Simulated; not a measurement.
An input meant for C3H6N3O3V⁻, that is fac-V(H2O)3(CN)3 with one electron more (charge -1, doublet; atoms displaced at random, 0.15 Å in each coordinate).

```yaml
crystal:
  periodic: [false, false, false]
  atoms:
    - {symbol: V, position_ang: [-0.141340, -0.261254, -0.056228]}
    - {symbol: O, position_ang: [0.032995, -0.200684, 2.015518]}
    - {symbol: H, position_ang: [0.404434, -0.963774, 1.942048]}
    - {symbol: H, position_ang: [-1.020975, -0.197179, 2.268052]}
    - {symbol: C, position_ang: [0.032798, 0.188332, -2.328102]}
    - {symbol: N, position_ang: [0.275399, 0.877684, -3.504117]}
    - {symbol: O, position_ang: [2.010413, -0.040209, -0.208588]}
    - {symbol: H, position_ang: [2.120091, 0.111398, -1.061272]}
    - {symbol: H, position_ang: [2.466822, -0.792071, -0.028119]}
    - {symbol: C, position_ang: [-1.912250, -0.048754, 0.276859]}
    - {symbol: N, position_ang: [-3.342226, 0.008608, 0.266732]}
    - {symbol: O, position_ang: [-0.466741, 2.211466, 0.135695]}
    - {symbol: H, position_ang: [-1.104043, 2.286517, 0.173377]}
    - {symbol: H, position_ang: [0.299928, 2.329057, -0.895461]}
    - {symbol: C, position_ang: [0.156181, -2.403239, 0.056193]}
    - {symbol: N, position_ang: [0.273560, -3.123030, 0.418169]}
basis:
  gaussian: {orbitals: def2-mTZVP}
total_charge: -1
magnetization: {spin_polarized: true, initial_magnetization: 1}
hamiltonian: {xc: {name: wB97X-D}, pseudopotentials: {relativity: none}}
scf: {omitted_lower_state_checks: [starts]}
```

```sh
$ dft run in.yaml --threads 4 --pin off --events-out ev --progress --plain --max-ram 9574MiB
```

Shortened log:

```
Error: YAML parse error: error: line 24 column 19: hamiltonian.xc: no functional is named "wB97X-D"; the names, which are not case-sensitive, are SVWN5, SPW92, PBE, PBE0, PBEsol, revPBE, revPBE0, RPBE, rPW86-PBE, HSE06, wPBEh, LC-wPBE, HISS, HF, BLYP, B3LYP, B3LYP5, BHLYP, CAM-B3LYP, r2SCAN, r2SCANh, r2SCAN0, r2SCAN50, B97, wB97, wB97X, wB97X-V, B97M-V, wB97M-V, B2PLYP, B2GP-PLYP, PBE0-DH, PBE-QIDH
  --> <input>:24:19
   |
22 | total_charge: -1
23 | magnetization: {spin_polarized: true, initial_magnetization: 1}
24 | hamiltonian: {xc: {name: wB97X-D}, pseudopotentials: {relativity: none}}
   |                   ^ hamiltonian.xc: no functional is named "wB97X-D"; the names, which are not case-sensitive, are SVWN5, SPW92, PBE, PBE0, PBEsol, revPBE, revPBE0, RPBE, rPW86-PBE, HSE06, wPBEh, LC-wPBE, HISS, HF, BLYP, B3LYP, B3LYP5, BHLYP, CAM-B3LYP, r2SCAN, r2SCANh, r2SCAN0, r2SCAN50, B97, wB97, wB97X, wB97X-V, B97M-V, wB97M-V, B2PLYP, B2GP-PLYP, PBE0-DH, PBE-QIDH
25 | scf: {omitted_lower_state_checks: [starts]}
   |
```

(1) Something in this input is off. What?

## Answers

(1) The method's name isn't one that the program takes here. The input was rejected before any iteration.

The run behind this (16 atoms in its input) lasted 0.05 s of wall time on 4 threads of Intel Xeon 6975P-C. The host was shared, so the time is rough. The program was a development build.
